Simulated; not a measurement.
Gas-phase electronic energies from the program, PBE0-D4/def2-TZVP geometries. CCSD(T)/CBS adds triple-zeta CCSD(T) − MP2 to the extrapolated MP2 energy (def2 sets, frozen cores). DFT in def2-TZVPP. One conformer a species, not always the lowest. Close contacts that the SMILES don't draw, and that count in the energies: Cl···B 2.28 Å in `B[SiH2][SiH2]Cl`.

Reaction (redistribution): `[NH2][AlH][SiH2][SiH2]Cl` + `BN=C` → `C=[N][AlH][NH2]` + `B[SiH2][SiH2]Cl`

```csv
level,ΔE (kJ/mol)
r2SCAN-D4,105.3
r2SCAN,104.9
CCSD/def2-TZVPP,97.9
MP2/def2-QZVPP,88.8
```

(1) What does CCSD(T)/CBS give? (An estimate is asked.)

Largest T1 diagnostic among the species: 0.016.

Answers

(1) The calculation gave: +96.9 kJ/mol. The listed levels differ from it by 8.4, 8.0, 1.0, -8.1 kJ/mol.

In def2-TZVPP, CCSD(T) changes the Hartree–Fock value by −7.3 kJ/mol (the triples alone add −0.6 kJ/mol) and MP2 changes it by −15.3 kJ/mol. From PBE to PBE0 (25 % exact exchange), in def2-TZVPP and without D4, ΔE moves by −6.4 kJ/mol.

CCSD(T)/CBS has its own doubt, a few kJ/mol and more with outer-core shells, so smaller differences from it don't rank the levels.

Wall times of runs on species here (7 to 12 atoms): PBE0-D4/def2-TZVPP single point (4 runs), 1.2 to 6 s each; CCSD(T)/def2-TZVPP single point (4 runs), 12 s to 6.9 min each. They ran on 2 to 4 threads of Arm Neoverse V1. The hosts were shared, so the times are rough. The program was a development build.
